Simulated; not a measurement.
Cn, configuration [Rn] 5f11.5 6d10 7s1 7p3.5 (fractional occupations, a model configuration). Calculated with a radial shooting solver on a logarithmic mesh with Libxc functionals: Dirac Kohn-Sham, PBE, spin-unpolarised, spherical densities, point nucleus; open shells fill j = l - 1/2 first.

Normalised radial functions P(r) = r R(r) (large component), r in bohr:

r           6d3/2    7s1/2    7p3/2
0.002269   0.0006   0.0789   0.0036
0.003697   0.0017   0.0777   0.0082
0.006023   0.0049   0.0558   0.0173
0.009811   0.0142   0.0027   0.0335
0.01598    0.0401  -0.0730   0.0547
0.02604    0.1010  -0.1117   0.0637
0.04242    0.2026  -0.0162   0.0230
0.0691     0.2502   0.1472  -0.0662
0.1126     0.0175   0.0200  -0.0557
0.1834    -0.3362  -0.2089   0.1039
0.2987     0.0250   0.1872  -0.0034
0.4866     0.4931   0.0569  -0.1500
0.7928    -0.3470  -0.4126   0.1960
1.291     -0.9591   0.4027   0.0972
2.104     -0.5249   0.7866  -0.4295
3.427     -0.1079   0.3292  -0.5557
5.583     -0.0069   0.0416  -0.2995
9.096     -0.0001   0.0011  -0.0703

6d3/2: eigenvalue -22.364 eV, 3 radial nodes at r = 0.115, 0.294, 0.683 bohr, <r> = 1.48 bohr, 90 % of the charge inside 2.18 bohr. 7s1/2: eigenvalue -16.303 eV, 6 radial nodes at r = 0.0100, 0.0444, 0.116, 0.250, 0.505, 1.07 bohr, <r> = 2.17 bohr, 90 % of the charge inside 3.14 bohr. 7p3/2: eigenvalue -3.069 eV, 5 radial nodes at r = 0.0485, 0.134, 0.297, 0.620, 1.42 bohr, <r> = 3.76 bohr, 90 % of the charge inside 5.73 bohr.

Time and hardware: the calculation behind this took 0.23 s of wall time on one thread (processor not recorded).
